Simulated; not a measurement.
Program: an electronic-structure code.

Input file:

```yaml
crystal:
  periodic: [false, false, false]
  atoms:
    - { symbol: Zn, position_ang: [-0.063722, -0.220689, 0.908165] }
    - { symbol: Cl, position_ang: [0.411526, -1.982635, 2.160409] }
    - { symbol: O, position_ang: [-0.408455, -0.007406, -0.883844] }
    - { symbol: H, position_ang: [0.394395, 0.140071, -1.422807] }
    - { symbol: Cl, position_ang: [-0.079043, 1.153258, 2.640977] }
magnetization:
  spin_polarized: true
  initial_magnetization: 1
basis:
  gaussian: { orbitals: def2-SVP }
hamiltonian:
  xc: pbe
  dispersion: d4
neb:
  order_check: false
  images: 5
  f_tol: 0.03
  max_iterations: 8
  spring: 0.5
  final_atoms:
    - { symbol: Zn, position_ang: [0.17509196, -0.20058143, 0.90649321] }
    - { symbol: Cl, position_ang: [0.28939643, -2.00783811, 2.17538686] }
    - { symbol: O, position_ang: [0.41617635, 0.09529868, -0.89158565] }
    - { symbol: H, position_ang: [-0.41210061, 0.05720149, -1.41067094] }
    - { symbol: Cl, position_ang: [-0.21386313, 1.13851837, 2.62327652] }
  initial_path: idpp
  optimiser: cg
```

Launched with:

```bash
$ dft run input.yaml --threads 2 --pin off --max-ram 3072MiB --backend cpu --events-out ev --progress --plain --runs-dir out
```

Task: Does this input run?

Result: The input was rejected before any iteration.

```
Error: YAML parse error: error: line 30 column 14: unknown variant `cg`, expected one of quadratic_models, fire, lbfgs
  --> <input>:30:14
   |
28 |     - { symbol: Cl, position_ang: [-0.21386313, 1.13851837, 2.62327652] }
29 |   initial_path: idpp
30 |   optimiser: cg
   |              ^ unknown variant `cg`, expected one of quadratic_models, fire, lbfgs
```

Time and hardware: the PBE-D4/def2-SVP path search behind this (5 atoms in its input) lasted 0.03 s of wall time on 2 threads of AMD EPYC 7R32 (Zen 2). The host was shared, so the time is rough. The program was a development build.
